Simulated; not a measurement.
ZrCp*Br3 (C10H15Br3Zr). The state is a triplet with charge 0. Geometry PBE-D4/def2-SVP, that of the neutral singlet; atoms count from 1.

```csv
atom,x (Å),y (Å),z (Å)
Zr1,-0.180,-0.313,-1.837
C2,-0.160,2.750,0.045
C3,-0.062,1.256,0.117
C4,-1.153,0.353,0.366
C5,-2.598,0.738,0.485
C6,-0.607,-0.965,0.548
C7,-1.366,-2.189,0.966
C8,0.820,-0.880,0.393
C9,1.789,-2.002,0.619
C10,1.155,0.491,0.118
C11,2.537,1.047,-0.062
H12,-0.070,3.182,1.065
H13,-1.126,3.084,-0.378
H14,0.642,3.190,-0.578
H15,-3.269,-0.109,0.250
H16,-2.859,1.572,-0.196
H17,-2.830,1.074,1.519
H18,-0.916,-3.116,0.561
H19,-1.366,-2.277,2.074
H20,-2.419,-2.158,0.629
H21,1.373,-2.979,0.305
H22,2.037,-2.079,1.699
H23,2.733,-1.850,0.064
H24,3.238,0.284,-0.449
H25,2.939,1.415,0.906
H26,2.548,1.901,-0.767
Br27,-2.173,-1.765,-2.413
Br28,1.837,-1.454,-2.858
Br29,-0.497,1.798,-3.195
```

In the def2 sets Zr takes a core potential; there is no spin–orbit coupling. Single mean-field runs in def2-TZVP are fitted with def2-universal-jkfit. At PBE0-D4/def2-TZVP a singlet of charge 0 lies 3.51 eV below the triplet at the same geometry.

Question: Estimate the Mulliken populations from the PBE0/def2-TZVP orbitals of the program.

Answer: 
```
atom  charge (e)  spin (α − β)  d electrons
 Zr1        0.78          0.79         2.28
  C2       -0.36         -0.01            –
  C3       -0.06          0.46            –
  C4        0.09         -0.01            –
  C5       -0.42         -0.01            –
  C6       -0.02          0.24            –
  C7       -0.37          0.00            –
  C8       -0.01          0.24            –
  C9       -0.37         -0.01            –
 C10        0.09         -0.02            –
 C11       -0.41         -0.01            –
 H12        0.15          0.03            –
 H13        0.16          0.01            –
 H14        0.16          0.01            –
 H15        0.16          0.00            –
 H16        0.15          0.00            –
 H17        0.15          0.01            –
 H18        0.15          0.01            –
 H19        0.15          0.02            –
 H20        0.16          0.01            –
 H21        0.15          0.01            –
 H22        0.15          0.02            –
 H23        0.16          0.01            –
 H24        0.16          0.00            –
 H25        0.15          0.01            –
 H26        0.15          0.00            –
Br27       -0.43          0.05            –
Br28       -0.43          0.04            –
Br29       -0.40          0.13            –
```
Mulliken values depend strongly on the basis.

Question: Where does the spin sit?

Answer: Summed by element: Zr 0.79, C 0.87, H 0.13, Br 0.21, of 2 unpaired in all. Largest on single atoms: Zr1 0.79, C3 0.46, C6 0.24.

Question: And the Mayer bond orders between heavy atoms (over 0.3)?

Answer: Zr1–C3 0.34 (2.51 Å); Zr1–C4 0.31 (2.50 Å); Zr1–C10 0.30 (2.50 Å); Zr1–Br27 0.95 (2.53 Å); Zr1–Br28 0.95 (2.53 Å); Zr1–Br29 0.98 (2.53 Å); C2–C3 1.03 (1.50 Å); C3–C4 1.00 (1.44 Å); C3–C10 1.00 (1.44 Å); C4–C5 0.97 (1.50 Å); C4–C6 1.27 (1.44 Å); C6–C7 1.02 (1.50 Å); C6–C8 1.03 (1.44 Å); C8–C9 1.02 (1.50 Å); C8–C10 1.28 (1.44 Å); C10–C11 0.97 (1.50 Å).
